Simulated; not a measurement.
Results at the PBE0-D4/def2-TZVP geometry: HOMO energy (ωB97M-V/def2-TZVPP) -9.99 eV; LUMO energy (B3LYP/def2-TZVPP) 0.20 eV; HOMO–LUMO gap (B3LYP/def2-TZVPP) 7.57 eV.

Each molecule was computed in one conformer, which needn't be the lowest.

Which molecule gave them?
A. `C[Si@H](O)N[Si@@H](O)F`
B. `O[Si](Cl)(Cl)CC[Si](O)(Cl)Cl`
C. `C[Si@H](N)[Si@@H](N)F`
D. `[NH2][GeH2][O][SiH](N)Cl`

D. The others give `C[Si@H](N)[Si@@H](N)F`: -9.35, -0.25, 6.72; `O[Si](Cl)(Cl)CC[Si](O)(Cl)Cl`: -11.03, -0.40, 8.19; `C[Si@H](O)N[Si@@H](O)F`: -10.43, 0.20, 8.03.

B3LYP here is the variant with VWN-RPA as its local correlation; programs differ in this.

Wall time of a run on species here: PBE0-D4/def2-TZVP vibrational analysis, 3.6 min. It ran on one NVIDIA H100 GPU, with 4 threads (processor not recorded). Shared GPU; development build.
